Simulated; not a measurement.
Geometry (Å), basis def2-TZVP:
```xyz
2

Li    -0.02816    -0.00657    -1.36317
Li     0.01093     0.00136     1.37769
```

Output of a run of the program:

```
Functional definition: B3LYP
integrals: 0.01 GiB planned
328 factors; integrals over basis functions are off by at most 1.9e-4 eV
mean field: 0.07 GiB planned
mean field evaluation 1: about -403.2148 eV, gradient 1.7e0 eV
mean field evaluation 2: about -403.2393 eV, gradient 1.7e-1 eV
mean field evaluation 4: about -403.2386 eV, gradient 1.7e-1 eV
mean field evaluation 8: about -403.2398 eV, gradient 5.6e-4 eV
mean field -403.23983899 eV, -14.8187907571 hartree, gradient 6.0e-5 eV, S^2 0.750009; 0 other end points of the search recorded, 0 dependent functions left out
the calculation of the forces begins
reference -403.24012370 eV, -14.8188012199 hartree; 3, 2 occupied and 25, 26 virtual orbitals, 328 factors
relax step   1: F+E_penalty+E_count = -403.27595980 eV  Δ(F+E_penalty+E_count) = +0.000e0 eV  max|allowed force component| = 4.742e-1 eV/Å  Δτ_max = 0.0000 Å  (20 SCF iters, accepted)
these checks for a lower state are left out or cut short: starts, cluster_reference, orbital_swaps, neighbouring_geometries, increment
integrals: 0.01 GiB planned
328 factors; integrals over basis functions are off by at most 7.8e-5 eV
mean field: 0.07 GiB planned
mean field evaluation 16: about -403.3033 eV, gradient 1.8e-4 eV
mean field -403.30333716 eV, -14.8211242717 hartree, gradient 8.5e-6 eV, S^2 0.750008; 0 other end points of the search recorded, 0 dependent functions left out
the calculation of the forces begins
reference -403.30362445 eV, -14.8211348296 hartree; 3, 2 occupied and 25, 26 virtual orbitals, 328 factors
relax step   2: F+E_penalty+E_count = -403.34569021 eV  Δ(F+E_penalty+E_count) = -6.973e-2 eV  max|allowed force component| = 3.086e-1 eV/Å  Δτ_max = 0.0930 Å  (24 SCF iters, accepted)
these checks for a lower state are left out or cut short: starts, cluster_reference, orbital_swaps, neighbouring_geometries, increment
integrals: 0.01 GiB planned
328 factors; integrals over basis functions are off by at most 3.7e-5 eV
mean field: 0.07 GiB planned
mean field -403.32726480 eV, -14.8220035963 hartree, gradient 1.3e-5 eV, S^2 0.750006; 0 other end points of the search recorded, 0 dependent functions left out
the calculation of the forces begins
reference -403.32755734 eV, -14.8220143471 hartree; 3, 2 occupied and 25, 26 virtual orbitals, 328 factors
relax step   3: F+E_penalty+E_count = -403.57849027 eV  Δ(F+E_penalty+E_count) = -2.328e-1 eV  max|allowed force component| = 5.553e-1 eV/Å  Δτ_max = 0.2000 Å  (25 SCF iters, accepted)
these checks for a lower state are left out or cut short: starts, cluster_reference, orbital_swaps, neighbouring_geometries, increment
integrals: 0.01 GiB planned
328 factors; integrals over basis functions are off by at most 6.7e-5 eV
mean field: 0.07 GiB planned
mean field evaluation 32: about -403.2667 eV, gradient 1.4e-4 eV
mean field -403.26669178 eV, -14.8197775788 hartree, gradient 6.0e-6 eV, S^2 0.750005; 0 other end points of the search recorded, 0 dependent functions left out
the calculation of the forces begins
reference -403.26698618 eV, -14.8197883979 hartree; 3, 2 occupied and 25, 26 virtual orbitals, 328 factors
relax step   4: F+E_penalty+E_count = -403.56327587 eV  Δ(F+E_penalty+E_count) = +1.521e-2 eV  max|allowed force component| = 3.419e-1 eV/Å  Δτ_max = 0.1950 Å  (24 SCF iters, rejected (line search))
these checks for a lower state are left out or cut short: starts, cluster_reference, orbital_swaps, neighbouring_geometries, increment
integrals: 0.01 GiB planned
328 factors; integrals over basis functions are off by at most 5.1e-5 eV
mean field: 0.07 GiB planned
mean field -403.30445129 eV, -14.8211652152 hartree, gradient 3.7e-5 eV, S^2 0.750006; 0 other end points of the search recorded, 0 dependent functions left out
the calculation of the forces begins
reference -403.30474611 eV, -14.8211760497 hartree; 3, 2 occupied and 25, 26 virtual orbitals, 328 factors
relax step   5: F+E_penalty+E_count = -403.61249034 eV  Δ(F+E_penalty+E_count) = -3.400e-2 eV  max|allowed force component| = 1.063e-1 eV/Å  Δτ_max = 0.0951 Å  (19 SCF iters, accepted)
these checks for a lower state are left out or cut short: starts, cluster_reference, orbital_swaps, neighbouring_geometries, increment
integrals: 0.01 GiB planned
328 factors; integrals over basis functions are off by at most 4.8e-5 eV
mean field: 0.07 GiB planned
mean field -403.31026985 eV, -14.8213790433 hartree, gradient 2.2e-5 eV, S^2 0.750006; 0 other end points of the search recorded, 0 dependent functions left out
the calculation of the forces begins
reference -403.31056411 eV, -14.8213898573 hartree; 3, 2 occupied and 25, 26 virtual orbitals, 328 factors
relax step   6: F+E_penalty+E_count = -403.61495681 eV  Δ(F+E_penalty+E_count) = -2.466e-3 eV  max|allowed force component| = 1.880e-2 eV/Å  Δτ_max = 0.0192 Å  (18 SCF iters, accepted)
these checks for a lower state are left out or cut short: starts, cluster_reference, orbital_swaps, neighbouring_geometries, increment
integrals: 0.01 GiB planned
328 factors; integrals over basis functions are off by at most 4.7e-5 eV
mean field: 0.07 GiB planned
mean field -403.31129052 eV, -14.8214165525 hartree, gradient 6.6e-5 eV, S^2 0.750006; 0 other end points of the search recorded, 0 dependent functions left out
the calculation of the forces begins
reference -403.31158468 eV, -14.8214273627 hartree; 3, 2 occupied and 25, 26 virtual orbitals, 328 factors
relax step   7: F+E_penalty+E_count = -403.61502475 eV  Δ(F+E_penalty+E_count) = -6.794e-5 eV  max|allowed force component| = 1.148e-4 eV/Å  Δτ_max = 0.0036 Å  (17 SCF iters, accepted)
integrals: 0.01 GiB planned
328 factors; integrals over basis functions are off by at most 4.7e-5 eV
mean field: 0.07 GiB planned
mean field evaluation 64: about -403.3113 eV, gradient 4.1e-5 eV
mean field -403.31129052 eV, -14.8214165525 hartree, gradient 6.6e-5 eV, S^2 0.750006; 1 other end points of the search recorded, 0 dependent functions left out
the calculation of the forces begins
reference -403.31158468 eV, -14.8214273627 hartree; 3, 2 occupied and 25, 26 virtual orbitals, 328 factors
Total energy: -403.61531891 eV, -14.8325893896 hartree
Atom 0 at    -0.033372    -0.007621    -1.728440 Å, force     0.000002     0.000000     0.000115 eV/Å
Atom 1 at     0.016142     0.002411     1.742956 Å, force    -0.000002    -0.000000    -0.000115 eV/Å
Dipole moment:     0.000000     0.000000     0.000000 e Å
```

Task: Write an input that produces this run.

Result: This is not unique; one that fits is 
Input:
```yaml
crystal:
  periodic: [false, false, false]
  atoms:
    - {symbol: Li, position_ang: [-0.02816212, -0.00656572, -1.36317356]}
    - {symbol: Li, position_ang: [0.01093172, 0.00135526, 1.37768910]}
basis:
  gaussian:
    orbitals: def2-TZVP
hamiltonian:
  xc: b3lyp
  dispersion: d3bj
total_charge: 1
magnetization: {spin_polarized: true, initial_magnetization: 1}
relax: {f_tol: 0.002, max_steps: 150}
```
